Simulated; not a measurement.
Sb+, configuration [Kr] 4d10 5s1 5p2 6p1 (not the ground configuration). Calculated with a radial shooting solver on a logarithmic mesh with Libxc functionals: Dirac Kohn-Sham, PBEsol, spin-unpolarised, spherical densities, finite nucleus; open shells fill j = l - 1/2 first; Fermi nuclear charge, rms radius 4.6802 fm.

Radial electron density D(r) = 4 pi r^2 rho(r):

```
   r/bohr * D(r) (the largest magnitude, 84.1, reaches the edge; | marks zero)
 0.001576 | *
 0.002154 |   *
 0.002942 |      *
 0.004052 |          *
 0.005535 |                *
 0.007562 |                       *
  0.01041 |                                *
  0.01423 |                                       *
  0.01944 |                                           *
  0.02655 |                                         *
  0.03657 |                                     *
  0.04996 |                                        *
  0.06825 |                                                  *
  0.09324 |                                                      *
   0.1284 |                                            *
   0.1754 |                                      *
   0.2397 |                                            *
   0.3274 |                                     *
   0.4509 |                 *
    0.616 |              *
   0.8415 |               *
    1.159 |        *
    1.583 |  *
    2.163 |*
    2.955 |*
    4.069 *
    5.559 *
    7.595 *
    10.38 *
    14.29 *
```

D(r) has 5 maxima, at r = 0.0201, 0.0882, 0.255, 0.752, 5.60 bohr, and minima at 0.0393, 0.169, 0.551, 4.70 bohr, inside which lie 2.03, 11.21, 29.02, 49.15 electrons.

Timing: the run behind this needed 0.14 s of wall time on one thread (processor not recorded).
